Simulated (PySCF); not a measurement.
Precursor series metal swap MX4 Cl. Gas-phase values, no solvent.

The dipole moment from two functionals at the same geometries (TPSS-D3(BJ)/def2-SVP), both in PySCF: PBE-D3(BJ)/def2-TZVP and B3LYP-D3(BJ)/def2-TZVP. B3LYP has the VWN-RPA correlation part, as in Gaussian. 

```json
[
 {"species": "M = Zr ([Zr(Cl)4])", "PBE-D3(BJ)/def2-TZVP (D)": "0.00"},
 {"species": "M = V, oxo ([V(=O)(Cl)3])", "PBE-D3(BJ)/def2-TZVP (D)": "0.67"},
 {"species": "M = Ta, oxo ([Ta(=O)(Cl)3])", "PBE-D3(BJ)/def2-TZVP (D)": "1.60"},
 {"species": "M = Mo, oxo ([Mo(=O)(Cl)4])", "PBE-D3(BJ)/def2-TZVP (D)": "0.30"},
 {"species": "M = W, oxo ([W(=O)(Cl)4])", "PBE-D3(BJ)/def2-TZVP (D)": "0.63"},
 {"species": "M = Cr, dioxo ([Cr(=O)2(Cl)2])", "PBE-D3(BJ)/def2-TZVP (D)": "0.77"}
]
```

What does B3LYP-D3(BJ)/def2-TZVP give for each?


- M = Zr ([Zr(Cl)4]): 0.01 (zero by symmetry for a regular tetrahedron; the remainder is numerical noise)
- M = V, oxo ([V(=O)(Cl)3]): 0.69
- M = Ta, oxo ([Ta(=O)(Cl)3]): 1.74
- M = Mo, oxo ([Mo(=O)(Cl)4]): 0.32
- M = W, oxo ([W(=O)(Cl)4]): 0.70
- M = Cr, dioxo ([Cr(=O)2(Cl)2]): 0.78
Over these rows, drawn at random from the members with no instability flagged (it was tested for open shells, ions and some series alone), PBE minus B3LYP-D3(BJ): mean -0.04 D, from -0.15 D to 0.00 D.
